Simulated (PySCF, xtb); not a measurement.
C3H7BO2, SMILES C1[C@@H](O)B(C)O1.

GFN2-xTB (xtb) at its own geometry gives an orbital gap of 5.19 eV and a dipole moment of 1.96 D.

Geometry optimised at B3LYP-D3(BJ)/def2-SVP. The structure was generated by enumeration; whether it is a known compound was not checked. One conformer was computed; it need not be the lowest.

Question: What does r2SCAN/def2-TZVP (PySCF) give? (The exact figures need the calculation; the answer reports its results.)

Answer: gap 5.83 eV (levels -6.46 and -0.64 eV), dipole 2.05 D.
